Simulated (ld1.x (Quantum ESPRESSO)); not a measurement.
**Pseudopotential generation for Pt (Z = 78): ultrasoft, LDA (PZ), scalar-relativistic.**

platinum (Pt), ultrasoft, made with ld1.x (Quantum ESPRESSO) 7.5 (LDA (PZ), scalar-relativistic). Core [Xe] 4f14, reference 5d10 6s0 6p0. Waves: 6s (bound, empty): rcut 1.85, rcutus 2.55 bohr; 6s channel at 3.15 Ry: rcut 1.85, rcutus 2.55 bohr; 6p (bound, empty): rcut 2.20, rcutus 3.05 bohr; 6p channel at 1.7 Ry: rcut 2.20, rcutus 3.05 bohr; 5d (bound): rcut 1.85, rcutus 2.45 bohr; 5d channel at 0.9 Ry: rcut 1.85, rcutus 2.45 bohr. Local part: all-electron potential smoothed inside 2.85 bohr (lloc = -1). Core correction: none. Augmentation charge: built from norm-conserving waves at rcut, not smoothed further.

All-electron outer shells of the reference configuration (LDA (PZ), scalar-relativistic, ld1.x):

| shell | level (eV) | outermost node (bohr) | outermost maximum (bohr) |
| --- | --- | --- | --- |
| 4f | -68.07 | – | 0.38 |
| 5p | -54.03 | 0.53 | 0.98 |
| 6s | -5.22 | 1.14 | 2.44 |
| 5d | -4.72 | 0.57 | 1.28 |
| 6p | -0.64 | 1.37 | 3.78 |

Results:

```json
{"Ghost test": "no extra level below or beside the all-electron valence levels (s, p, d, f tested) (spherical-Bessel basis up to 400 Ry, 20 bohr box)", "Largest excitation error": "-803 meV (all-electron minus pseudo) for 5d6 6s0 6p0, out of 7 test configurations", "Lowest eigenvalue of the overlap operator": "0.42 (d channel)"}
```

Generation and tests took about 2.9 s on one core of a shared server CPU.
